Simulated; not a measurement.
Reactions of `C#CN[SiH3]`.

Calculated with an electronic-structure code (gas phase, PBE0-D4/def2-TZVP geometries, no zero-point term in ΔE). CBS: MP2 limit from def2 TZ/QZ plus the TZ coupled-cluster correction, frozen cores. This one scheme is used for every species. Functionals use def2-TZVPP. For Ge outer-core shells are correlated without core-valence functions, which leaves a few kJ/mol of doubt a bond. Scalar relativity is left out up to krypton. One conformer a species, not always the lowest.

```json
{"reaction": "`C#CN[SiH3]` + `C[SiH2][AlH][OH]` → `C[SiH2][AlH][O][SiH3]` + `C#CN`", "MP2/CBS(def2) (kJ/mol)": "-55", "PBE0-D4 (kJ/mol)": "-56", "B2PLYP (kJ/mol)": "-58", "CCSD(T)/CBS(def2) (kJ/mol)": "-57"}
{"reaction": "`C#CN[SiH3]` + `C=CCS` → `C=CCS[SiH3]` + `C#CN`", "MP2/CBS(def2) (kJ/mol)": "-13", "PBE0-D4 (kJ/mol)": "-19", "B2PLYP (kJ/mol)": "-6", "CCSD(T)/CBS(def2) (kJ/mol)": "-11"}
{"reaction": "`C#CN[SiH3]` + `[SiH3]SS` → `[SiH3]SS[SiH3]` + `C#CN`", "MP2/CBS(def2) (kJ/mol)": "-13", "PBE0-D4 (kJ/mol)": "-18", "B2PLYP (kJ/mol)": "-6", "CCSD(T)/CBS(def2) (kJ/mol)": "-11"}
{"reaction": "`C#CN[SiH3]` + `S[CH2][GeH3]` → `[SiH3]S[CH2][GeH3]` + `C#CN`", "MP2/CBS(def2) (kJ/mol)": "-7", "PBE0-D4 (kJ/mol)": "-13", "B2PLYP (kJ/mol)": "-2", "CCSD(T)/CBS(def2) (kJ/mol)": "-6"}
{"reaction": "`C#CN[SiH3]` + `NCS` → `C#CSCN` + `N[SiH3]`", "MP2/CBS(def2) (kJ/mol)": "-51", "PBE0-D4 (kJ/mol)": "-41", "B2PLYP (kJ/mol)": "-43", "CCSD(T)/CBS(def2) (kJ/mol)": "-44"}
{"reaction": "`C#CN[SiH3]` + `N1[SiH2]P1` → `[SiH3]N1[SiH2]P1` + `C#CN`", "MP2/CBS(def2) (kJ/mol)": "-25", "PBE0-D4 (kJ/mol)": "-24", "B2PLYP (kJ/mol)": "-22", "CCSD(T)/CBS(def2) (kJ/mol)": "-23"}
{"reaction": "`C#CN[SiH3]` + `OB(S)Cl` → `[SiH3]OB(S)Cl` + `C#CN`", "MP2/CBS(def2) (kJ/mol)": "-33", "PBE0-D4 (kJ/mol)": "-30", "B2PLYP (kJ/mol)": "-33", "CCSD(T)/CBS(def2) (kJ/mol)": "-34"}
```

Largest T1 diagnostic: 0.015, for `N1[SiH2]P1`.

Wall-clock times of runs on species here (6 to 14 atoms): PBE0-D4/def2-TZVPP single point (17 runs), 0.6 to 4.5 s each; PBE0-D4/def2-TZVP relaxation (17 runs), 4 s to 2.2 min each; CCSD(T)/def2-TZVPP single point (17 runs), 3.3 s to 7.1 min each; PBE0-D4/def2-TZVP vibrational analysis (15 runs), 15 s to 3.5 min each. They ran on 2 to 4 threads of various AMD EPYC, Arm Neoverse and Intel Xeon processors (where recorded). Some hosts were shared, and the program was a development build.
